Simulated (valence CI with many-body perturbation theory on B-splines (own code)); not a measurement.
Sensitivity of CI+MBPT for V2+

Calculated by configuration interaction combined with many-body perturbation theory (CI+MBPT): three valence electrons over a frozen Dirac-Fock core [Ar], radial functions for each j: 6 s, 6 p, 5 d, 5 f, 1 g, with the one-electron correlation potential Σ1, the two-electron term Σ2, the three-electron term Σ3, Breit, model QED; selected CI, second order for the rest, scaled by the run's own slope (own B-spline code, finite nucleus).

Against 22 measured levels this calculation errs by 827 cm⁻¹ on average and by 1979 at most. Only levels of the ground parity were solved; by the run's estimate the other parity begins above the list, which can be wrong where configurations are misplaced.

The reference run has the lowest level 3d3 4F_3/2 and an ionisation energy of 28.8887 eV. Its largest variational space holds 6175 state functions.

Names give the largest LS component (configuration and term), which can be under half, so a name can repeat, a term be missing and a line seem to break the LS rules; names also repeat where a configuration has a term twice.

Changed runs:
A. correlating orbitals by l 3 3 3 3 1 → 4 4 3 0 0; lowest core n in screening and Σ2 1 → 4
B. QED terms on → off
C. QED terms on → off; Breit term on → off
D. correlating orbitals by l 3 3 3 3 1 → 0 0 0 0 0 (bad on purpose)

Excitation energies of the reference run in cm⁻¹, and shifts in cm⁻¹:

| Level | Reference | B | C | D |
| --- | --- | --- | --- | --- |
| 3d3 4F_5/2 | 141 | -0.7 | +25 | +0.2 |
| 3d3 4F_7/2 | 332 | -1.7 | +61 | +0.8 |
| 3d3 4F_9/2 | 569 | -2.8 | +109 | +2.3 |
| 3d3 2G_7/2 | 12036 | -1.9 | +46 | +1618 |
| 3d3 4P_1/2 | 12160 | -1.6 | +24 | +1158 |
| 3d3 4P_3/2 | 12237 | -1.9 | +30 | +1162 |
| 3d3 2G_9/2 | 12251 | -2.9 | +81 | +1617 |
| 3d3 4P_5/2 | 12410 | -2.8 | +56 | +1158 |
| 3d3 2P_3/2 | 16454 | -1.7 | +3.0 | +2468 |
| 3d3 2H_9/2 | 16489 | -2.4 | +60 | +1739 |
| 3d3 2P_1/2 | 16498 | -2.6 | +29 | +2364 |
| 3d3 2H_11/2 | 16652 | -3.2 | +100 | +1736 |
| Ionisation energy (eV) | 28.8887 | -0.0016 | -0.0083 | +0.2789 |

Run A: It gave no result: the setting left no core shell for the response of the core. The program said: "need at least one array to concatenate".

Time and hardware: 5 timed runs behind this (1 unconverged or failed) lasted 6.6 to 19 s of wall time each (median 18 s), on one thread of Arm Neoverse V2. The hosts were shared, so the times are rough.
